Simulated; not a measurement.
Results of a calculation; reference values are marked as such.
Kinetic energies: the exact non-interacting value of the Kohn-Sham orbitals and orbital-free approximations, as 100 (|E| - |E exact|)/|E exact|, negative where the magnitude is too small. Species: Fr4+ [Hg] 6p3; No+ [Rn] 5f14 7s1; V19+ [He] 2s2. Level of theory: non-relativistic Kohn-Sham, exchange-only PBE, spin-polarised, spherical densities, point nucleus (a radial shooting solver on a logarithmic mesh with Libxc functionals). Every spin shell is full or empty, so the densities are truly spherical. Functionals are evaluated on that one density, not self-consistently.

| functional | Fr4+ | No+ | V19+ |
|---|---|---|---|
| exact (hartree) | 22470.9 | 32787.8 | 625.763 |
| Thomas-Fermi | -4.48 | -4.26 | -11.14 |
| von Weizsacker | -65.58 | -67.39 | -13.08 |
| TF + vW | +29.94 | +28.35 | +75.78 |
| TF + vW/5 | +2.41 | +2.27 | +6.25 |
| LC94 | +0.04 | +0.04 | -1.42 |
| APBEK | +0.06 | +0.06 | -1.38 |
| revAPBEK | +0.19 | +0.18 | -0.64 |
| Perdew 92 | -0.65 | -0.63 | -1.46 |
| Thakkar | -0.79 | -0.84 | -1.26 |
| Pearson | -0.80 | -0.76 | -5.39 |
| PG1 | +12.03 | +11.30 | +41.24 |
| DePristo-Kress | -0.18 | -0.19 | -2.58 |
| Ernzerhof | -0.45 | -0.45 | +0.43 |

Time and hardware: 3 timed runs behind this took 0.12 to 0.52 s of wall time each, on one thread (processor not recorded).
